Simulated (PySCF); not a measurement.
Method used: core-valence-separated Tamm–Dancoff BHandHLYP/aug-pcX-1 (pcseg-1 on H, def2-SVPD on Si) in PySCF, non-relativistic, gas phase, PBE0-D3(BJ)/def2-SVP geometry. BHandHLYP without relativity tends to put these K edges a few eV too low, so spacings mean more than positions.

Main lines of an unknown, eV (oscillator strength): C K: 285.0 (0.008), 285.0 (0.006), 285.5 (0.029), 285.6 (0.030), 285.6 (0.030). Listed: the first five lines at most of each edge with a tenth or more of its strongest line's intensity; roots within 0.03 eV on the same or equivalent atoms are summed. Only the lowest roots were sought, and the top ones are left out.

Question: Which candidate gives them?
A. `CC(C)[SiH2][SiH2][SiH2][SiH3]`
B. `[SiH3]C[SiH2]C[SiH2]C[SiH3]`
C. `CC(C)[Si]([SiH3])([SiH3])[SiH3]`

Answer: B. 

- `[SiH3]C[SiH2]C[SiH2]C[SiH3]`: C K: 285.0 (0.008), 285.0 (0.006), 285.5 (0.029), 285.6 (0.030), 285.6 (0.030). First C line listed at 285.0 eV, hole on the sp3 carbon bound to silicon.
- `CC(C)[SiH2][SiH2][SiH2][SiH3]`: C K: 285.4 (0.009), 285.4 (0.013), 285.4 (0.011), 285.9 (0.029), 286.1 (0.029). First C line listed at 285.4 eV, hole on the methyl carbon.
- `CC(C)[Si]([SiH3])([SiH3])[SiH3]`: C K: 285.1 (0.024), 285.4 (0.017), 285.8 (0.028), 286.1 (0.048), 286.2 (0.056). First C line listed at 285.1 eV, hole on the sp3 carbon bound to silicon.

One conformer each; other structures than these candidates weren't tested.

Shape of the structure used: `[SiH3:1][CH2:2][SiH2:3][CH2:4][SiH2:5][CH2:6][SiH3:7]`: Si1–C2–Si3–C4 58°, C2–Si3–C4–Si5 179°, Si3–C4–Si5–C6 -63°, C4–Si5–C6–Si7 -177°.

Timing: 3 timed runs behind this (inputs of 23 atoms) needed 28 to 73 s of wall time each, on one thread of Arm Neoverse N1 or Intel Xeon 6975P-C. The hosts were shared with other jobs, which can slow a run.
